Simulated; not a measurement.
The numbers below are computed, except where a source is named.
Neutral astatine inside a hard spherical wall (all orbitals vanish at R), configuration held at [Hg] 6p5 and not refilled when levels cross. Code: a radial shooting solver on a logarithmic mesh with Libxc functionals. Model: scalar-relativistic Kohn-Sham, PBE, spin-polarised, spherical densities, finite nucleus; open shells are filled with parallel spins first (spin-orbit coupling, left out, can overturn this in heavy ions); Fermi nuclear charge, rms radius 5.5391 fm. Eigenvalues in eV for spin up, with the zero of energy where the potential of the charges vanishes at infinity; a dash marks a level that is unbound or too diffuse for the functional's potential to be trusted. A positive occupied level is held by the wall or, in an anion where self-interaction has pushed it up, behind a barrier. The pressure on the wall is -dE/dV.

| R (bohr) | E (hartree) | kinetic (hartree) | e(5p) | e(5d) | e(6s) | e(6p) | e(7s, empty) | e(6d, empty) | pressure (GPa) |
|---|---|---|---|---|---|---|---|---|---|
| free | -22859.9425 | 26097.275 | -116.85 | -39.666 | -19.586 | -6.938 | - | - | 0 |
| 15 | -22859.9425 | 26097.275 | -116.85 | -39.666 | -19.586 | -6.938 | -0.734 | 1.004 | < 0.0001 |
| 10 | -22859.9424 | 26097.277 | -116.83 | -39.654 | -19.575 | -6.928 | -0.337 | 1.700 | 0.00444 |
| 5 | -22859.8039 | 26098.127 | -114.01 | -36.906 | -17.334 | -4.493 | 10.655 | 8.838 | 18.5 |
| 3.5 | -22858.6147 | 26103.664 | -104.65 | -28.080 | -9.360 | 6.050 | 45.006 | 27.852 | 412 |
| 3 | -22856.8449 | 26111.089 | -96.618 | -20.651 | -0.885 | 17.629 | 78.463 | 46.380 | 1430 |
| 1.5 | -22772.9208 | 26394.468 | 27.865 | 116.93 | 264.12 | 335.74 | 736.64 | 428.22 | 260000 |

Cost: 7 timed runs behind this took 0.29 to 0.34 s of wall time each (median 0.31 s), on one thread (processor not recorded).
